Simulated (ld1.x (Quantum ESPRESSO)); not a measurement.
**Reading a pseudo-wave (actinium)**

Columns: radius, all-electron u(r) and pseudo u(r) of the 7s shell (level -4.09 eV) of actinium in the configuration [Rn] 6d1 7s2 7p0; LDA (PZ), scalar-relativistic, TM scheme, ld1.x (Quantum ESPRESSO) 7.5.

```tsv
r (bohr)	all-electron	pseudo
0.210	-0.0783	0.0098
0.420	0.0654	0.0205
0.630	0.1598	0.0329
0.840	-0.0295	0.0480
1.050	-0.2104	0.0670
1.260	-0.2749	0.0912
1.470	-0.2354	0.1218
1.680	-0.1332	0.1600
1.890	-0.0049	0.2060
2.100	0.1249	0.2593
2.310	0.2425	0.3177
2.520	0.3414	0.3774
2.730	0.4196	0.4338
2.940	0.4781	0.4823
3.150	0.5188	0.5196
3.360	0.5441	0.5442
3.570	0.5565	0.5565
3.780	0.5584	0.5584
3.990	0.5520	0.5520
4.200	0.5390	0.5390
4.410	0.5211	0.5211
4.620	0.4995	0.4995
4.830	0.4753	0.4753
5.040	0.4495	0.4495
5.250	0.4228	0.4228
5.460	0.3958	0.3958
```

(1) How many radial nodes do the two functions have?

(2) At about which radius was the pseudo-wave matched?

(3) Is the pseudo-wave norm-conserving?

Answers

(1) The all-electron 7s function has n − l − 1 = 6 (the table is too coarse to show those close to the nucleus); the pseudo-wave has 0, since the states of the same l below it are removed with the core.

(2) 3.70 bohr. The columns agree to 0.0005 from 3.36 bohr on; several derivatives are matched, so the curves merge somewhat inside the radius.

(3) Yes: the TM scheme keeps the norm inside the radius equal to the all-electron one, which fixes the energy derivative of the logarithmic derivative at the level.

Run time: the run behind this took 2.6 s (wall time) on one thread (processor not recorded).
